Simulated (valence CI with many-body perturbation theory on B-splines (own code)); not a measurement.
E1 line list for Mt⁹⁶⁺

Level of theory: relativistic CI+MBPT: three valence electrons over a frozen Dirac-Fock core [Ne], radial functions for each j: 11 s, 11 p, 10 d, 8 f, 5 g, 2 h, with the one-electron correlation potential Σ1, the two-electron term Σ2, the three-electron term Σ3, Breit, model QED; selected CI, second order for the rest, scaled by the run's own slope (own B-spline code, finite nucleus).

The last digits are not significant, and no measured levels were compared; by estimate large intervals hold to a few tenths of a per cent, small ones and those within an open d or f shell to about a per cent.

Lines 151 to 200 of 568 in falling wavelength, among levels below 10476 eV, chosen from the strongest by gf and those to the six lowest levels. Wavelengths and rates use the calculated energies. Electric multipoles are in the length gauge, E1 and E2 with the static RPA response of the core. Weak lines are less certain than strong ones. Lines between different terms over intervals too small for the method are left out, as are lines whose strength nearly cancels. The highest levels of a list are the least certain.

Levels are named by their leading jj configuration (3d3/2^4 stands for four electrons in 3d with j = 3/2), which in mixed levels can hold well under half, so a name can repeat and another be missing. Letters in brackets count levels of one name in rising energy.

```
λ vac (nm)                          Upper                       Lower   A (s⁻¹)  log gf  Branch %
     1.064     (3s 3p1/2 4d3/2) J=3/2 [b]  (3s 3p1/2 4p1/2) J=1/2 [b]  1.12e+13   -0.12       2.4
     1.062     (3s 3p1/2 4p3/2) J=3/2 [b]     (3s 3p1/2 4s) J=1/2 [b]  1.27e+13   -0.07       8.2
     1.062         (3s 3p1/2 4d3/2) J=1/2  (3s 3p1/2 4p1/2) J=1/2 [b]  1.76e+13   -0.23       3.0
     1.060         (3s 3p1/2 4p3/2) J=1/2     (3s 3p1/2 4s) J=1/2 [b]  1.93e+13   -0.19      10.6
     1.050         (3s 3p1/2 4p3/2) J=5/2         (3s 3p1/2 4s) J=3/2  2.17e+13    0.33      16.6
     1.049             (3s^2 4f5/2) J=5/2      (3s 3p1/2 4p1/2) J=3/2  9.01e+12   -0.05       1.0
     1.048             (3s^2 4d3/2) J=3/2          (3s^2 4p1/2) J=1/2  2.16e+13    0.15       4.5
     1.048     (3s 3p1/2 4p3/2) J=3/2 [a]     (3s 3p1/2 4s) J=1/2 [a]  2.27e+13    0.18      19.5
     1.046             (3s^2 4p3/2) J=3/2             (3s^2 4s) J=1/2  2.41e+13    0.20      26.4
     1.042     (3s 3p1/2 4p3/2) J=3/2 [b]         (3s 3p1/2 4s) J=3/2  1.10e+13   -0.15       7.1
     1.040     (3s 3p1/2 4d3/2) J=3/2 [a]  (3s 3p1/2 4p1/2) J=1/2 [a]  2.10e+13    0.13       7.6
     1.037          (3p1/2^2 4d3/2) J=3/2       (3p1/2^2 4p1/2) J=1/2  2.02e+13    0.11       7.9
     1.036     (3s 3p1/2 4d3/2) J=3/2 [b]      (3s 3p1/2 4p1/2) J=3/2  1.04e+13   -0.18       2.2
     1.032         (3s 3p1/2 4d3/2) J=5/2      (3s 3p1/2 4p1/2) J=3/2  1.27e+13    0.09       1.9
     1.029         (3s 3p1/2 4d5/2) J=3/2          (3p1/2^2 4s) J=1/2  9.01e+12   -0.24       2.1
     1.000             (3s^2 4d5/2) J=5/2         (3s 3p1/2 4s) J=3/2  1.68e+12   -0.82       0.3
    0.5452             (3s^2 3p3/2) J=3/2          (3s 3p1/2^2) J=1/2  6.22e+10   -2.96      42.9
    0.4366  (3p3/2 3d3/2 3d5/2) J=9/2 [a]  (3s 3d3/2 3d5/2) J=7/2 [b]  7.81e+12   -0.65       4.4
    0.4362          (3p3/2^2 3d5/2) J=7/2  (3s 3p3/2 3d5/2) J=5/2 [b]  3.02e+13   -0.16      14.8
    0.4351  (3p3/2 3d3/2 3d5/2) J=7/2 [a]  (3s 3d3/2 3d5/2) J=7/2 [b]  1.14e+13   -0.59       6.3
    0.4340  (3p3/2 3d3/2 3d5/2) J=3/2 [a]  (3s 3d3/2 3d5/2) J=3/2 [b]  1.98e+13   -0.65      10.7
    0.4339  (3p3/2 3d3/2 3d5/2) J=5/2 [b]  (3s 3d3/2 3d5/2) J=3/2 [b]  1.35e+13   -0.64       7.4
    0.4339     (3s 3p1/2 3p3/2) J=3/2 [a]          (3s^2 3p1/2) J=1/2  9.30e+11   -1.98      92.3
    0.4337          (3p3/2^2 3d3/2) J=1/2  (3s 3p3/2 3d3/2) J=1/2 [b]  5.25e+13   -0.53      18.2
    0.4336     (3s 3p3/2 3d3/2) J=5/2 [b]          (3s^2 3d3/2) J=3/2  1.00e+13   -0.77       6.0
    0.4333      (3p3/2 3d5/2^2) J=5/2 [a]          (3s 3d5/2^2) J=3/2  3.33e+13   -0.25      31.8
    0.4325          (3p3/2^2 3d5/2) J=1/2  (3s 3p3/2 3d5/2) J=3/2 [b]  5.13e+13   -0.54      24.4
    0.4325     (3s 3p3/2 3d5/2) J=5/2 [a]          (3s^2 3d5/2) J=5/2  1.77e+13   -0.53      84.5
    0.4320  (3p3/2 3d3/2 3d5/2) J=5/2 [a]  (3s 3d3/2 3d5/2) J=5/2 [b]  4.18e+13   -0.15      22.9
    0.4319      (3p3/2 3d5/2^2) J=5/2 [a]          (3s 3d5/2^2) J=7/2  2.91e+13   -0.31      27.8
    0.4317  (3p3/2 3d3/2 3d5/2) J=5/2 [b]  (3s 3d3/2 3d5/2) J=5/2 [b]  8.82e+12   -0.83       4.8
    0.4315          (3p3/2^2 3d3/2) J=7/2  (3s 3p3/2 3d3/2) J=5/2 [c]  1.78e+14    0.60      64.3
    0.4315  (3p3/2 3d3/2 3d5/2) J=9/2 [a]  (3s 3d3/2 3d5/2) J=7/2 [a]  4.12e+13    0.06      23.4
    0.4315      (3p3/2 3d5/2^2) J=7/2 [a]          (3s 3d5/2^2) J=7/2  1.95e+13   -0.36      19.1
    0.4313          (3p3/2^2 3d5/2) J=7/2  (3s 3p3/2 3d5/2) J=7/2 [b]  2.76e+13   -0.21      13.5
    0.4312          (3p1/2 3p3/2^2) J=3/2      (3s 3p1/2 3p3/2) J=1/2  4.20e+13   -0.33      46.9
    0.4312          (3p3/2^2 3d5/2) J=9/2  (3s 3p3/2 3d5/2) J=7/2 [b]  1.06e+14    0.47      52.6
    0.4311             (3s 3p3/2^2) J=5/2          (3s^2 3p3/2) J=3/2  3.43e+13   -0.24      99.2
    0.4308      (3p3/2^2 3d3/2) J=3/2 [a]  (3s 3p3/2 3d3/2) J=3/2 [b]  2.52e+13   -0.55       8.8
    0.4307          (3p3/2 3d5/2^2) J=9/2          (3s 3d5/2^2) J=7/2  3.79e+13    0.02      36.4
    0.4307          (3p3/2 3d3/2^2) J=7/2          (3s 3d3/2^2) J=5/2  1.80e+14    0.60      71.6
    0.4307  (3p3/2 3d3/2 3d5/2) J=7/2 [b]  (3s 3d3/2 3d5/2) J=5/2 [b]  6.88e+13    0.19      38.8
    0.4306     (3s 3p1/2 3d3/2) J=3/2 [a]          (3s 3p1/2^2) J=1/2  1.09e+11   -2.92      73.2
    0.4306          (3p3/2 3d3/2^2) J=5/2          (3s 3d3/2^2) J=5/2  1.75e+13   -0.53       6.8
    0.4306     (3p3/2 3d3/2 3d5/2) J=11/2      (3s 3d3/2 3d5/2) J=9/2  1.56e+14    0.72      93.2
    0.4306  (3p3/2 3d3/2 3d5/2) J=7/2 [b]  (3s 3d3/2 3d5/2) J=7/2 [b]  4.79e+13    0.03      27.0
    0.4304  (3p1/2 3p3/2 3d5/2) J=3/2 [a]      (3s 3p1/2 3d5/2) J=3/2  3.59e+13   -0.40      61.5
    0.4303  (3p1/2 3p3/2 3d3/2) J=5/2 [b]  (3s 3p1/2 3d3/2) J=3/2 [b]  4.72e+13   -0.10      34.5
    0.4299     (3s 3p3/2 3d3/2) J=5/2 [a]  (3s 3p1/2 3p3/2) J=3/2 [b]  1.94e+13   -0.49      49.8
    0.4299  (3p1/2 3p3/2 3d5/2) J=7/2 [a]      (3s 3p1/2 3d5/2) J=7/2  8.39e+12   -0.73      11.6
```

Run time: the calculation behind this took 83 s of wall time on one thread of Arm Neoverse V1. The host was shared with other jobs.
